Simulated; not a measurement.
A set of 12 reactions (ligand exchange), with CCSD(T)/CBS values in kJ/mol:

```tsv
reaction	ΔE
`[SiH3]OB(S)O[SiH3]` + HCl → `[SiH3]OB(S)Cl` + `O[SiH3]`	38.0
`BB(N)O` + `C=N` → `BB(O)N=C` + NH₃	37.6
`C[Si](C)([SiH3])Cl` + PH₃ → `C[Si](C)(P)Cl` + SiH₄	-26.9
`[SiH3]OBO[SiH3]` + H₂S → `[SiH3]OBS` + `O[SiH3]`	69.8
`C[SiH](O)[GeH2][OH]` + `NCF` → `[OH][GeH2][NH]CF` + `C[SiH2]O`	-18.4
`CB(Br)CF` + CH₃OH → `COB(C)Br` + `CF`	-142.3
`CO[Si]N` + H–F → `CO[Si]F` + NH₃	-79.1
`FC[SiH2][NH][AlH2]` + `FCS` → `FC[S][AlH2]` + `N[SiH2]CF`	9.5
`[F][Al]([F])[S][AlH2]` + `CC(C)N` → `CC(C)[NH][Al]([F])[F]` + `[AlH2][SH]`	48.6
`NBS` + CH₃NH₂ → `CNBN` + H₂S	-29.7
`[NH2][SbH][OH]` + `C=N` → `C=[N][SbH][OH]` + NH₃	-6.6
`[NH2][Mg][N]([SiH3])[SiH3]` + HCl → `[NH2][Mg][Cl]` + `[SiH3]N[SiH3]`	-100.1
```

Gas-phase electronic energies from the program, PBE0-D4/def2-TZVP geometries. CCSD(T)/CBS is the MP2 limit (def2-TZVPP, def2-QZVPP) plus CCSD(T) − MP2 in def2-TZVPP, frozen cores. This one scheme is used for every species. DFT in def2-TZVPP. Elements past krypton have def2 core potentials. For Br, Ge, Mg, Sb outer-core shells are correlated without core-valence functions, which leaves a few kJ/mol of doubt a bond. Scalar relativity is left out up to krypton. Each species was taken in one conformer, which may not be the lowest. Close contacts that the SMILES don't draw, and that count in the energies: Al···F 2.01 Å in `FC[SiH2][NH][AlH2]`; Al···F 2.00 Å in `FC[S][AlH2]`; Al···F 1.99 Å in `[F][Al]([F])[S][AlH2]`.

Q: Give the mean, mean absolute and largest difference (level minus CCSD(T)/CBS, kJ/mol) for: PBE-D4, r2SCAN-D4, PBE0-D4, ωB97X-V, ωB97M-V, B2PLYP, r2SCAN, PBE0, CCSD/def2-TZVPP, HF/def2-QZVPP, MP2/def2-QZVPP, SCS-MP2/def2-QZVPP, HF/CBS(def2), MP2/CBS(def2). (An estimate is asked.)

A: Computed: 
| level | mean | mean absolute | largest |
| --- | --- | --- | --- |
| PBE-D4 | -0.8 | 6.4 | 17.7 |
| r2SCAN-D4 | -1.3 | 3.6 | -8.4 |
| PBE0-D4 | 0.1 | 5.0 | 13.9 |
| ωB97X-V | -1.1 | 2.5 | -12.7 |
| ωB97M-V | -1.3 | 2.5 | -10.9 |
| B2PLYP | -3.0 | 3.4 | -11.2 |
| r2SCAN | -1.5 | 4.0 | -10.0 |
| PBE0 | -0.5 | 5.9 | 13.2 |
| CCSD/def2-TZVPP | -0.1 | 3.3 | -7.1 |
| HF/def2-QZVPP | -2.4 | 10.6 | -32.4 |
| MP2/def2-QZVPP | -2.4 | 3.1 | -6.4 |
| SCS-MP2/def2-QZVPP | -2.2 | 2.5 | -8.3 |
| HF/CBS(def2) | -2.4 | 10.6 | -32.3 |
| MP2/CBS(def2) | -2.4 | 3.6 | -6.9 |

The largest T1 diagnostic in the set is 0.015, for `C=[N][SbH][OH]` (customary mark 0.02).

CCSD(T)/CBS is a level of theory with its own doubt, and the functionals carry their triple-zeta basis error, so these figures describe this set and don't rank the functionals.

Wall-clock times of runs on species here (2 to 15 atoms): PBE-D4/def2-TZVPP single point (42 runs), 0.2 to 8.5 s each on 2 to 4 threads, plus one NVIDIA H100 GPU for 4 of the runs; wB97X-V/def2-TZVPP single point (42 runs), 0.4 to 42 s each on 2 to 4 threads, plus one NVIDIA H100 GPU for 4 of the runs; CCSD(T)/def2-TZVPP single point (42 runs), 0.25 s to 7.8 min each on 2 to 4 threads, plus one NVIDIA H100 GPU for 6 of the runs; PBE0-D4/def2-TZVP vibrational analysis (36 runs), 1.2 s to 5.1 min each on 2 to 4 threads, plus one NVIDIA H100 GPU for one of the runs. They ran on various AMD EPYC, Arm Neoverse and Intel Xeon processors (where recorded). Some hosts and some GPUs were shared, so the times are rough. The program was a development build.
